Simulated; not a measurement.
The numbers below are computed, except where a source is named.
Species: Pt3+. Configuration: [Xe] 4f14 5d7.

Level of theory: Dirac Kohn-Sham, LDA (Slater exchange, Perdew-Wang correlation), spin-unpolarised, spherical densities, finite nucleus; open shells fill j = l - 1/2 first; Fermi nuclear charge, rms radius 5.427 fm (a radial shooting solver on a logarithmic mesh with Libxc functionals).

Energy parts (eV):
part                       energy
total                  -501515.38
kinetic                 573285.16
electron-nucleus      -1258306.40
Hartree                 192910.27
exchange-correlation     -9404.40

Orbitals (lengths in bohr, moments of r in powers of bohr):
orbital,occ.,eigenvalue (eV),<r^4>,<r^2>,small-component weight
1s1/2,2,-78244.30,4.534e-07,0.0004068,8.73e-02
2s1/2,2,-13766.51,0.00006636,0.006153,2.00e-02
2p1/2,2,-13204.24,0.00003949,0.004359,2.01e-02
2p3/2,4,-11477.25,0.00006038,0.005549,1.79e-02
3s1/2,2,-3260.014,0.002423,0.04002,6.65e-03
3p1/2,2,-3006.025,0.002115,0.03651,6.60e-03
3p3/2,4,-2626.489,0.002893,0.04296,5.97e-03
3d3/2,4,-2200.340,0.001926,0.03300,5.86e-03
3d5/2,6,-2118.456,0.002117,0.03476,5.69e-03
4s1/2,2,-727.4449,0.05502,0.1949,2.25e-03
4p1/2,2,-619.5334,0.05892,0.1991,2.15e-03
4p3/2,4,-528.8902,0.08025,0.2325,1.91e-03
4d3/2,4,-351.3679,0.09727,0.2470,1.71e-03
4d5/2,6,-334.5070,0.1069,0.2590,1.65e-03
5s1/2,2,-136.8002,1.486,1.011,5.59e-04
4f5/2,6,-107.4442,0.2130,0.3194,1.27e-03
4f7/2,8,-103.9830,0.2261,0.3286,1.24e-03
5p1/2,2,-102.0301,2.121,1.189,4.78e-04
5p3/2,4,-86.6719,3.040,1.421,4.06e-04
5d3/2,4,-39.8638,10.34,2.485,2.37e-04
5d5/2,3,-38.2160,11.67,2.641,2.23e-04

The highest occupied level is 5d5/2 at -38.216 eV. The electron density at the nucleus is 1.966e+06 e/bohr^3. The density falls to 0.001 e/bohr^3 at r = 3.33 bohr. For comparison, the ionisation energy in NIST's Atomic Spectra Database is 43 eV (theoretical). In exact Kohn-Sham theory the highest level is minus the ionisation energy, but local and semilocal functionals leave it too shallow, through self-interaction and a potential that decays too fast; potentials with the right tail come closer. Summed over all electrons, <r^2> = 37.46 bohr^2, which gives a Langevin (diamagnetic) susceptibility term of -29.7 x 10^-6 cm^3/mol.

Beside tabulated values, note that spin-unpolarised runs miss the spin-polarisation part of the exchange energy of open shells.

The calculation behind this needed 0.24 s (wall time) on one thread (processor not recorded).
